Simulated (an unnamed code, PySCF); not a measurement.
Gas-phase reaction R1 → P1, each structure at its B3LYP-D3(BJ)/def2-TZVP stationary point, reached from a drawn start; harmonic modes at that level show minima.
R1, FH7OSiSn (SMILES F.[SiH3][O][SnH3]) (charge 0, multiplicity 1):
```xyz
11

Si    -1.70346    -0.35947     0.12780
O     -0.16962     0.09432    -0.26972
Sn     1.58614    -0.05141     0.70150
H     -2.14168     0.32506     1.36886
H     -2.59485     0.01146    -0.99144
H     -1.76789    -1.82341     0.35912
H      1.18233    -0.81971     2.17250
H      2.55716    -1.00138    -0.31922
H      2.10026     1.55696     0.89173
F      0.71203     1.24364    -2.37686
H      0.23958     0.82384    -1.66437
```
P1, FH7OSiSn (SMILES F[SiH3].[OH][SnH3]) (charge 0, multiplicity 1, Z-matrix in Å and degrees):
```
O
H 1 0.9618
Sn 1 1.9982 2 113.31
H 3 1.6999 1 105.10 2 145.35
H 3 1.7067 4 114.20 1 -118.51
H 3 1.7174 4 112.34 5 -127.50
F 1 2.7726 2 151.41 3 -108.89
Si 7 1.6180 1 76.23 2 -54.64
H 8 1.4712 7 110.32 1 -62.27
H 8 1.4730 9 113.24 7 -123.93
H 8 1.4825 9 109.31 10 -121.57
```

P less R. No zero-point or thermal terms; no spin–orbit coupling. One arrangement of each flexible species, with no search for the lowest. No counterpoise correction.

Cores are frozen in the correlated methods. In cc and def2 sets filled d and f shells under p-block atoms count as core. CBS: X⁻³ extrapolation of the correlation energy, Hartree–Fock from the larger set.

The values were computed with the unnamed code (Gaussian basis) for Hartree–Fock, density functionals and correlated methods; PySCF for the D3/D4 terms. Each number belongs to the level named beside it. Elements past Kr take the def2 small-core potentials, without spin–orbit coupling.

Q: Predict the reaction energy from BLYP-D4/def2-TZVPPD.

A: -0.7 kcal/mol

Q: Give the reaction energy at the level MP2/CBS(def2-TZVPPD, def2-QZVPPD).

A: -0.2 kcal/mol

Q: Predict the reaction energy from MP2/CBS(def2-TZVPPD, def2-QZVPPD) + ΔCCSD(T)/def2-TZVPPD.

A: -0.7 kcal/mol

The unnamed code is a first-principles code.
